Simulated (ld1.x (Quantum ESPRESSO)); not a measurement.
**Po TM: all-electron and pseudo phase curves**

ld1.x (Quantum ESPRESSO) 7.5 input, shortened:

```
&input
   title='Po', zed=84., rel=1, dft='PBE', iswitch=3,
   config='[Xe] 4f14 5d10 6s2 6p4'
 /
 &inputp
   pseudotype=2, tm=.true., lloc=1,
   nlcc=.true., new_core_ps=.true., rcore=0.85
 /
3
6S  1  0   2.00   0.00  1.65  1.65  0.0
5D  3  2  10.00   0.00  1.35  1.35  0.0
6P  2  1   4.00   0.00  2.20  2.20  0.0
 &test
   configts(1)='5d10 6s2 6p4'
 /
```

The phase is arctan(r·u′/u) with u = r·R(r), unwrapped; energies in Ry, scanned from -4 to 5 Ry. A pole is an energy at which the radial function vanishes at the test radius. The pseudo phase is shifted by a multiple of π to meet the all-electron one at the reference energy, and phase errors are pseudo minus all-electron; the curves can meet again beyond the range given. Levels narrower than the energy grid can be missing from the lists of poles.

For each channel, where are the poles, and over which energies does the pseudopotential scatter like the atom?

```tsv
channel	radius (bohr)	reference energy (Ry)	poles, all-electron	poles, pseudo	unbroken range about the reference energy with phases within 0.05 rad	phase error 1 Ry above the reference energy (rad)
s	2.40	-1.24	0.31	0.26	below 2.2	-0.003
p	2.40	-0.41	2.40	2.22	below 3.9	-0.006
d	2.40	-2.44	-2.29	-2.29	below 0.0	+0.012
```

Phases in the s channel:

| E (Ry) | all-electron | pseudo |
| --- | --- | --- |
| -4.00 | 1.281 | 1.280 |
| -3.52 | 1.238 | 1.236 |
| -3.04 | 1.168 | 1.165 |
| -2.56 | 1.037 | 1.034 |
| -2.08 | 0.715 | 0.710 |
| -1.60 | -0.246 | -0.249 |
| -1.12 | -1.098 | -1.098 |
| -0.64 | -1.377 | -1.379 |
| -0.16 | -1.500 | -1.504 |
| 0.32 | -1.572 | -1.578 |
| 0.80 | -1.623 | -1.633 |
| 1.28 | -1.665 | -1.682 |
| 1.76 | -1.705 | -1.734 |
| 2.24 | -1.748 | -1.799 |
| 2.72 | -1.798 | -1.901 |
| 3.20 | -1.864 | -2.117 |
| 3.68 | -1.964 | -2.820 |
| 4.16 | -2.139 | -4.016 |
| 4.64 | -2.510 | -4.412 |

Time and hardware: the run behind this took 2 s (wall time) on one thread (processor not recorded).
